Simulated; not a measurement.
At4+, configuration [Xe] 4f14 5d9 6s2 6p1 7p1 (not the ground configuration).

Calculated with a radial shooting solver on a logarithmic mesh with Libxc functionals: scalar-relativistic Kohn-Sham, SOGGA, spin-polarised, spherical densities, finite nucleus; open shells are filled with parallel spins first (spin-orbit coupling, left out, can overturn this in heavy ions); Fermi nuclear charge, rms radius 5.5391 fm.

Energy parts (hartree):
total: -22847.5284
kinetic: 26082.1890
electron-nucleus: -57079.3197
Hartree: 8552.1151
exchange-correlation: -402.5128

Orbitals (lengths in bohr, moments of r in powers of bohr):
orbital,occ.,eigenvalue (hartree),<r^2>
1s up,1,-3523.552,0.0003254
1s down,1,-3523.550,0.0003254
2s up,1,-640.5459,0.004913
2s down,1,-640.5401,0.004913
2p up,3,-545.4139,0.004237
2p down,3,-545.4084,0.004237
3s up,1,-157.8251,0.03153
3s down,1,-157.8218,0.03153
3p up,3,-130.8207,0.03295
3p down,3,-130.8170,0.03295
3d up,5,-104.4596,0.02732
3d down,5,-104.4547,0.02732
4s up,1,-38.70924,0.1490
4s down,1,-38.70269,0.1490
4p up,3,-29.85882,0.1714
4p down,3,-29.85235,0.1714
4d up,5,-19.98473,0.1903
4d down,5,-19.97727,0.1903
4f up,7,-9.17908,0.2067
4f down,7,-9.17039,0.2064
5s up,1,-8.84957,0.6912
5s down,1,-8.81875,0.6901
5p up,3,-6.27639,0.8873
5p down,3,-6.24131,0.8854
5d up,5,-3.38950,1.350
5d down,4,-3.34827,1.343
6s up,1,-2.40295,3.398
6s down,1,-2.34595,3.398
6p up,1,-1.76941,4.766
6p down,0,-1.71253,4.804
6d up,0,-1.08567,8.852
6d down,0,-1.03565,8.713
7s up,0,-1.02823,13.94
7p up,1,-0.83554,18.43

The highest occupied level is 7p up at -22.736 eV. The configuration is held as typed, so some empty levels lie below it. Summed over all electrons, <r^2> = 55.50 bohr^2, which gives a Langevin (diamagnetic) susceptibility term of -44 x 10^-6 cm^3/mol. The electron density at the nucleus is 3.801e+06 e/bohr^3 (large components only).

Run on one thread of a shared host, so times are rough (Arm Neoverse V2): 0.32 s of CPU time, 0.32 s wall, 15 iterations on 2266 mesh points.
